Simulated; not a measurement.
Species: Pr4+. Configuration: [Xe] 4f1 (the NIST ground configuration). Method: scalar-relativistic Kohn-Sham, exchange-only PBE, spin-polarised, spherical densities, point nucleus; open shells are filled with parallel spins first (spin-orbit coupling, left out, can overturn this in heavy ions); computed with a radial shooting solver on a logarithmic mesh with Libxc functionals.

X-ray form factor f0, the Fourier transform of the density (f0(0) = 55):

| sin(theta)/lambda (1/angstrom) | f0 (electrons) |
|---|---|
| 0.05 | 54.375 |
| 0.1 | 52.616 |
| 0.15 | 50.027 |
| 0.2 | 46.993 |
| 0.25 | 43.864 |
| 0.3 | 40.884 |
| 0.4 | 35.763 |
| 0.5 | 31.695 |
| 0.6 | 28.324 |
| 0.8 | 22.964 |
| 1 | 19.232 |
| 1.25 | 16.229 |
| 1.5 | 14.015 |
| 2 | 10.160 |

The run behind this took 0.25 s of wall time on one thread of Intel Xeon Platinum 8488C. The host was shared with other jobs, which can slow a run.
